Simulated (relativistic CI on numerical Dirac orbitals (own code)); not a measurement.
**Radial parameters of Ds⁹²⁺**

Method of calculation: Dirac-Coulomb-Breit CI, KLI orbitals optimised for each configuration, model QED (radiative potential, 1s self-energy scaled to tabulated hydrogen-like ionisation energies), unscaled Slater integrals (own radial code, finite nucleus).

Slater integrals F^k, G^k are unscaled and averaged over j, outside the closed core [Ne]; ζ comes from projecting the Hamiltonian with its Breit term on Σ l·s of the shell.

- 3s2.3p5.3d: ζ(3p) = 1.4199e+07, F^2(3p,3d) = 874050, G^1(3p,3d) = 924860, G^3(3p,3d) = 615280, ζ(3d) = 1.5662e+06 cm⁻¹; <r>(3p) = 0.1101, <r^2>(3p) = 0.01427, <r>(3d) = 0.1018, <r^2>(3d) = 0.01199 (bohr units).
- 3s.3p6.3d: G^2(3s,3d) = 789630, ζ(3d) = 1.5719e+06 cm⁻¹; <r>(3s) = 0.1053, <r^2>(3s) = 0.01284, <r>(3d) = 0.1018, <r^2>(3d) = 0.01199 (bohr units).
- 3s2.3p5.4s: ζ(3p) = 1.4268e+07, G^1(3p,4s) = 134990 cm⁻¹; <r>(3p) = 0.1098, <r^2>(3p) = 0.0142, <r>(4s) = 0.2022, <r^2>(4s) = 0.04641 (bohr units).

Averages of the first 10 configurations, taken without configuration mixing, which lowers the lowest level and can move excited configurations by several eV; other configurations of the list can lie among them:

| Configuration | Parity | States | Average energy above the lowest level (eV) |
| --- | --- | --- | --- |
| 3s2.3p6 | even | 1 | 1.2 |
| 3s2.3p5.3d | odd | 60 | 1602.2 |
| 3s.3p6.3d | even | 20 | 3773.8 |
| 3s2.3p5.4s | odd | 12 | 6430.8 |
| 3s2.3p5.4p | even | 36 | 7278.3 |
| 3s2.3p5.4d | odd | 60 | 7931.6 |
| 3s2.3p5.4f | even | 84 | 8207.7 |
| 3s.3p6.4s | even | 4 | 8611.7 |
| 3p6.3d2 | even | 45 | 7566.4 |
| 3p5.3d3 | odd | 720 | 9162.1 |

The run behind this took 1.4 s of wall time on one thread of Arm Neoverse V2. The host was shared with other jobs.
